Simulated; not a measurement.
A set of 12 reactions (ligand exchange), with CCSD(T)/CBS values in kJ/mol:

| reaction | ΔE |
| --- | --- |
| `Cl[Si](Cl)(Cl)[GeH3]` + `CC=N` → `C/C=[N]\[GeH3]` + `Cl[SiH](Cl)Cl` | 26.1 |
| `[F][AlH][S][SiH3]` + `C=CCS` → `C=CCS[SiH3]` + `[F][AlH][SH]` | -1.0 |
| `[AlH2][O][SiH2]S` + `C[SiH](O)F` → `C[SiH](F)[O][AlH2]` + `O[SiH2]S` | -2.8 |
| `COC#C[SiH3]` + `[OH][AlH][SiH3]` → `[SiH3][O][AlH][SiH3]` + `C#COC` | -61.2 |
| `O[Si](O)(O)[SeH]` + `OPO` → `OP(O)[SeH]` + `O[SiH](O)O` | 36.6 |
| `C=C[SiH2]B(O)Cl` + `N[SiH](Cl)Cl` → `C=C[SiH2]N[SiH](Cl)Cl` + `OBCl` | -89.1 |
| `N#[C][GeH3]` + `OC[TeH]` → `[GeH3][O]C[TeH]` + `C#N` | 6.3 |
| `BC(C)=S` + `CC(O)[SiH3]` → `BOC(C)[SiH3]` + `CC=S` | -112.6 |
| `[SiH3][CH2][GaH][Cl]` + `CCNC` → `CC[N](C)[GaH][Cl]` + `C[SiH3]` | -46.8 |
| `C=C(C)[SiH2][SiH3]` + `[OH][GaH][Br]` → `[SiH3][O][GaH][Br]` + `C=C(C)[SiH3]` | -96.1 |
| `O[SiH2]B(O)F` + `CC(O)=S` → `CC(=S)O[SiH2]O` + `OBF` | -108.7 |
| `C=C([SiH3])NC` + `O=C([SiH3])S` → `O=C([SiH3])S[SiH3]` + `C=CNC` | -68.7 |

Computed with an electronic-structure code on PBE0-D4/def2-TZVP structures; ΔE is electronic, products minus reactants. CCSD(T)/CBS adds triple-zeta CCSD(T) − MP2 to the extrapolated MP2 energy (def2 sets, frozen cores). This one scheme is used for every species. Functionals use def2-TZVPP. B3LYP here is the variant with VWN-RPA as its local correlation; programs differ in this. def2 core potentials past Kr. For Br, Ga, Ge, Se, Te outer-core shells are correlated without core-valence functions, which leaves a few kJ/mol of doubt a bond. Scalar relativity is left out up to krypton. One conformer a species, not always the lowest. Close contacts that the SMILES don't draw, and that count in the energies: S···B 2.13 Å in `BC(C)=S`.

(1) Give the mean, mean absolute and largest difference (level minus CCSD(T)/CBS, kJ/mol) for: PBE-D4, r2SCAN-D4, PBE0-D4, B3LYP-D4, ωB97M-V, r2SCAN, PBE0, B3LYP, MP2/def2-TZVPP, CCSD/def2-TZVPP, CCSD(T)/def2-TZVPP, MP2/def2-QZVPP, SCS-MP2/def2-QZVPP, HF/CBS(def2). (Estimate.)

The largest T1 diagnostic in the set is 0.019, for `BC(C)=S` (customary mark 0.02).

CCSD(T)/CBS is a level of theory with its own doubt, and the functionals carry their triple-zeta basis error, so these figures describe this set and don't rank the functionals.

## Answers

(1) Computed: 
```
             level  mean  mean absolute  largest
            PBE-D4  10.0           12.1     28.6
         r2SCAN-D4   3.5            5.2     16.7
           PBE0-D4   7.5            8.1     18.7
          B3LYP-D4  -0.6            2.0     -6.5
           ωB97M-V   0.8            1.6      4.3
            r2SCAN   3.9            5.6     16.9
              PBE0   8.7            9.7     20.3
             B3LYP   1.4            3.6      9.3
    MP2/def2-TZVPP  -2.5            3.7     -7.6
   CCSD/def2-TZVPP  -1.1            2.6     -8.3
CCSD(T)/def2-TZVPP  -0.3            1.3     -2.8
    MP2/def2-QZVPP  -2.6            3.6     -8.7
SCS-MP2/def2-QZVPP  -4.3            4.5    -13.3
      HF/CBS(def2)  -9.2           12.9    -33.5
```

Wall times of runs on species here (3 to 15 atoms): PBE-D4/def2-TZVPP single point (48 runs), 0.35 to 13 s each on 2 to 4 threads, plus one NVIDIA H100 GPU for 3 of the runs; B3LYP-D4/def2-TZVPP single point (48 runs), 0.35 to 14 s each on 2 to 4 threads, plus one NVIDIA H100 GPU for 3 of the runs; B97M-V/def2-TZVPP single point (37 runs), 0.85 to 14 s each on 2 to 4 threads; MP2/def2-QZVPP single point (41 runs), 3.5 to 45 s each on 2 to 4 threads, plus one NVIDIA H100 GPU for 3 of the runs; CCSD(T)/def2-TZVPP single point (48 runs), 0.6 s to 18 min each on 2 to 4 threads, plus one NVIDIA H100 GPU for 4 of the runs; PBE0-D4/def2-TZVP vibrational analysis (36 runs), 3.6 s to 4.9 min each on 2 to 4 threads. They ran on various AMD EPYC, Arm Neoverse and Intel Xeon processors (where recorded). Some hosts and some GPUs were shared with other jobs. The program was a development build.
